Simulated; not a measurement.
The cluster C₇H₅⁺, relaxed as a singlet with RKS r2SCAN-D4/def2-SVP, starting from the GFN2-xTB geometry. Force threshold 0.02 eV/Å.

The restricted singlet is unstable towards broken spin symmetry in Hartree–Fock (as tested in another run); at r2SCAN-D4/def2-SVP this wasn't settled. Another isomer (singlet) lies 0.17 eV lower at PBE0-D4/def2-TZVP; other spin states weren't run for this one.

Start:

```xyz
12

C     0.158   -1.594   -0.628
C     0.245    0.577   -1.272
C    -0.319   -0.811    1.667
C    -0.269    0.537    1.284
C    -0.087   -1.613    0.593
C     0.352   -0.759   -1.684
C    -0.024    1.092    0.012
H    -0.516   -1.137    2.677
H     0.560   -1.053   -2.702
H    -0.048    2.179    0.025
H    -0.442    1.260    2.075
H     0.390    1.324   -2.046
```

Estimate the energy that the relaxation releases and the steps that it takes.

5.3 kJ/mol, in 5 steps; 7 s on 4 threads of Arm Neoverse V2 on a shared host. No frequencies were taken in this run, so the end may be a saddle point.

Does the start keep its bonding and symmetry?

By distances, no bond broke or formed. The bond that changes most is C6–H9, from 1.08 to 1.09 Å (atoms count from 1). Point group C2v at the start, C2v at the end, both within 0.05 Å.

Predict the relaxed structure.


| atom | x (Å) | y (Å) | z (Å) |
| --- | --- | --- | --- |
| C1 | 0.1580 | -1.6397 | -0.6298 |
| C2 | 0.2449 | 0.5843 | -1.2749 |
| C3 | -0.3168 | -0.8178 | 1.6548 |
| C4 | -0.2691 | 0.5445 | 1.2876 |
| C5 | -0.0873 | -1.6587 | 0.5927 |
| C6 | 0.3507 | -0.7661 | -1.6726 |
| C7 | -0.0239 | 1.1142 | 0.0125 |
| H8 | -0.5179 | -1.1287 | 2.6851 |
| H9 | 0.5643 | -1.0449 | -2.7096 |
| H10 | -0.0473 | 2.2097 | 0.0248 |
| H11 | -0.4445 | 1.2693 | 2.0924 |
| H12 | 0.3888 | 1.3339 | -2.0631 |
Bond lengths: 7 × C–C 1.25 to 1.42 Å; 5 × C–H 1.09 to 1.10 Å.
